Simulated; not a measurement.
Input (SVWN5/def2-TZVP):

Input:
```yaml
crystal:
  periodic: [false, false, false]
  atoms:
    - {symbol: Cs, position_ang: [-0.00000000, -0.00000000, -1.53295589]}
    - {symbol: Ag, position_ang: [0.00000000, 0.00000000, 1.79388456]}
basis:
  gaussian:
    orbitals: def2-TZVP
hamiltonian:
  xc: {name: SVWN5}
relax: {f_tol: 0.003, max_steps: 100}
```

Output:

```
Functional definition: SVWN5
integrals: 0.02 GiB planned
671 factors; their error is unknown
mean field: 0.15 GiB planned
mean field evaluation 1: about -4537.7445 eV, gradient 3.3e1 eV
mean field evaluation 2: about -3784.6420 eV, gradient 3.5e2 eV
mean field evaluation 4: about -4539.7482 eV, gradient 1.3e1 eV
mean field evaluation 8: about -4540.4207 eV, gradient 1.2e-1 eV
mean field evaluation 16: about -4540.4175 eV, gradient 3.0e-5 eV
mean field -4540.41746438 eV, -166.8572642104 hartree, gradient 2.9e-5 eV, S^2 0.000000; 0 other end points of the search recorded, 0 dependent functions left out
the calculation of the forces begins
reference -4540.41750824 eV, -166.8572658223 hartree; 14, 14 occupied and 55, 55 virtual orbitals, 671 factors
relax step   1: F+E_penalty+E_count = -4540.41746438 eV  Δ(F+E_penalty+E_count) = +0.000e0 eV  max|allowed force component| = 3.621e-1 eV/Å  Δτ_max = 0.0000 Å  (27 SCF iters, accepted)
these checks for a lower state are left out or cut short: starts, cluster_reference, orbital_swaps, neighbouring_geometries, increment
integrals: 0.02 GiB planned
671 factors; their error is unknown
mean field: 0.15 GiB planned
mean field -4540.43470418 eV, -166.8578977615 hartree, gradient 1.7e-5 eV, S^2 0.000000; 0 other end points of the search recorded, 0 dependent functions left out
the calculation of the forces begins
reference -4540.43474732 eV, -166.8578993468 hartree; 14, 14 occupied and 55, 55 virtual orbitals, 671 factors
relax step   2: F+E_penalty+E_count = -4540.43470418 eV  Δ(F+E_penalty+E_count) = -1.724e-2 eV  max|allowed force component| = 2.867e-1 eV/Å  Δτ_max = 0.0265 Å  (26 SCF iters, accepted)
these checks for a lower state are left out or cut short: starts, cluster_reference, orbital_swaps, neighbouring_geometries, increment
integrals: 0.02 GiB planned
671 factors; their error is unknown
mean field: 0.15 GiB planned
mean field -4540.45437343 eV, -166.8586205930 hartree, gradient 7.1e-6 eV, S^2 0.000000; 0 other end points of the search recorded, 0 dependent functions left out
the calculation of the forces begins
reference -4540.45441341 eV, -166.8586220624 hartree; 14, 14 occupied and 55, 55 virtual orbitals, 671 factors
relax step   3: F+E_penalty+E_count = -4540.45437343 eV  Δ(F+E_penalty+E_count) = -1.967e-2 eV  max|allowed force component| = 1.304e-1 eV/Å  Δτ_max = 0.1007 Å  (32 SCF iters, accepted)
these checks for a lower state are left out or cut short: starts, cluster_reference, orbital_swaps, neighbouring_geometries, increment
integrals: 0.02 GiB planned
671 factors; their error is unknown
mean field: 0.15 GiB planned
mean field evaluation 32: about -4540.4577 eV, gradient 2.6e0 eV
mean field -4540.45752123 eV, -166.8587362724 hartree, gradient 2.1e-5 eV, S^2 0.000000; 0 other end points of the search recorded, 0 dependent functions left out
the calculation of the forces begins
reference -4540.45756222 eV, -166.8587377788 hartree; 14, 14 occupied and 55, 55 virtual orbitals, 671 factors
relax step   4: F+E_penalty+E_count = -4540.45752123 eV  Δ(F+E_penalty+E_count) = -3.148e-3 eV  max|allowed force component| = 2.591e-2 eV/Å  Δτ_max = 0.0315 Å  (26 SCF iters, accepted)
these checks for a lower state are left out or cut short: starts, cluster_reference, orbital_swaps, neighbouring_geometries, increment
integrals: 0.02 GiB planned
671 factors; their error is unknown
mean field: 0.15 GiB planned
mean field -4540.45766737 eV, -166.8587416433 hartree, gradient 2.3e-5 eV, S^2 0.000000; 0 other end points of the search recorded, 0 dependent functions left out
the calculation of the forces begins
reference -4540.45770818 eV, -166.8587431430 hartree; 14, 14 occupied and 55, 55 virtual orbitals, 671 factors
relax step   5: F+E_penalty+E_count = -4540.45766737 eV  Δ(F+E_penalty+E_count) = -1.461e-4 eV  max|allowed force component| = 3.935e-4 eV/Å  Δτ_max = 0.0057 Å  (26 SCF iters, accepted)
integrals: 0.02 GiB planned
671 factors; their error is unknown
mean field: 0.15 GiB planned
mean field -4540.45766737 eV, -166.8587416433 hartree, gradient 2.3e-5 eV, S^2 0.000000; 1 other end points of the search recorded, 0 dependent functions left out
the calculation of the forces begins
reference -4540.45770818 eV, -166.8587431430 hartree; 14, 14 occupied and 55, 55 virtual orbitals, 671 factors
Total energy: -4540.45770818 eV, -166.8587431430 hartree
Atom 0 at    -0.000000     0.000000    -1.431541 Å, force     0.000000     0.000000    -0.000393 eV/Å
Atom 1 at     0.000000    -0.000000     1.692470 Å, force    -0.000000    -0.000000     0.000393 eV/Å
Dipole moment:     0.000000     0.000000    -1.719005 e Å
```
